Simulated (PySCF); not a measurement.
I3Zr (SMILES [I][Zr]([I])[I]), doublet, at a GFN2-xTB geometry (such geometries of metal compounds can be far from the true shape) (the multiplicity is a formal guess) (core potentials on I, Zr).

PySCF was given this input:
```python
from pyscf import gto, scf, dft

mol = gto.M(
    atom='''
Zr   -0.36838690    0.35251267    0.73412604
I    -1.91094093   -1.65624311   -0.43739609
I     0.06579663    2.21046464   -1.30217845
I     2.12317215   -0.82026883    1.18551715
''',
    basis='def2-sv(p)',
    ecp={'I': 'def2-sv(p)', 'Zr': 'def2-sv(p)'},
    spin=1,
    verbose=4,
)

mf = dft.UKS(mol)
mf.xc = 'm06'
mf = mf.density_fit(auxbasis='def2-universal-jkfit')
mf.kernel()
mf.analyze()
```

Estimate the HOMO energy that PySCF with DF-M06/def2-SV(P) returns for this input.

-5.78 eV

What dipole moment does DF-M06/def2-SV(P) give?

2.46 D

Estimate the total energy that DF-M06/def2-SV(P) returns for this input.

-940.429983 Ha

Predict the number of basis functions from DF-M06/def2-SV(P).

102

What nuclear repulsion energy does DF-M06/def2-SV(P) give?

394.7482 Eh

Give the <S^2> at the level DF-M06/def2-SV(P).

0.752

These values belong to the state on which the SCF converged, which isn't shown to be the lowest.

Roughly what does it cost on one core?

roughly 40 core-seconds.
